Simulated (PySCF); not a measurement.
Distorted geometries of [Th(CN)]3+

[Th(CN)]3+ (singlet). PySCF 2.14.0, RKS PBE, Th Stuttgart RSC 1997 with ECP60, C def2-SVP, N def2-SVP; non-relativistic Hamiltonian with scalar-relativistic core potentials where named; density fitting; no spin-orbit coupling. Relaxed geometry:

```xyz
3

Th    0.0000    0.0000   -0.1478
C     0.0000    0.0000    2.0423
N     0.0000    0.0000    3.2557
```

**Question.** Order these distorted geometries by energy above the relaxed one, lowest first.
A.
```xyz
3

Th    0.0717    0.0023   -0.1658
C    -0.0199    0.0206    1.9936
N    -0.0517   -0.0229    3.3225
```
B.
```xyz
3

Th   -0.0954   -0.0851   -0.0088
C    -0.0873   -0.0991    2.1300
N     0.1827    0.1842    3.0291
```
C.
```xyz
3

Th    0.0180   -0.0364   -0.2359
C    -0.0845    0.0826    2.0151
N     0.0666   -0.0462    3.3710
```

**Answer.** A (0.47 eV), C (0.83 eV), B (4.18 eV).

**Question.** Which forces (eV/Å) act in the one that lies 0.47 eV up?

**Answer.** 
```
Th   0.01  0.00 -0.48
C   -0.17 -0.24  7.44
N    0.16  0.24 -6.96
```
Forces carry noise of the integration grid, about 0.01 to 0.03 eV/Å.

Cost: 4 timed runs behind this (inputs of 3 atoms) took 6 to 32 s of wall time each, on 2 threads of Arm Neoverse V1. The hosts were shared with other jobs, which can slow a run.
